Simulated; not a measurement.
The numbers below are computed, except where a source is named.
Species: Lr II. Configuration: [Rn] 5f14 7s2. Code: a radial shooting solver on a logarithmic mesh with Libxc functionals. Model: scalar-relativistic Kohn-Sham, LDA (Slater exchange, Perdew-Wang correlation), spin-polarised, spherical densities, point nucleus; hard spherical wall at 2 bohr.

Radial electron density D(r) = 4 pi r^2 rho(r):

```
   r/bohr * D(r) (the largest magnitude, 209, reaches the edge; | marks zero)
 0.001401 |               *
 0.001824 |                    *
 0.002375 |                         *
 0.003092 |                              *
 0.004027 |                                   *
 0.005243 |                                       *
 0.006827 |                                        *
  0.00889 |                                      *
  0.01158 |                                   *
  0.01507 |                                  *
  0.01963 |                                      *
  0.02556 |                                               *
  0.03328 |                                                      *
  0.04333 |                                                    *
  0.05642 |                                            *
  0.07347 |                                             *
  0.09567 |                                                     *
   0.1246 |                                                *
   0.1622 |                                    *
   0.2112 |                                      *
    0.275 |                                      *
   0.3581 |                      *
   0.4663 |              *
   0.6072 |              *
   0.7907 |           *
     1.03 |       *
    1.341 |    *
    1.746 |*
```

D(r) has 5 maxima, at r = 0.00661, 0.0355, 0.102, 0.242, 0.534 bohr, and minima at 0.0143, 0.0631, 0.176, 0.509 bohr, inside which lie 1.80, 10.67, 30.26, 64.71 electrons.

Run time: the run behind this took 0.38 s of wall time on one thread (processor not recorded).
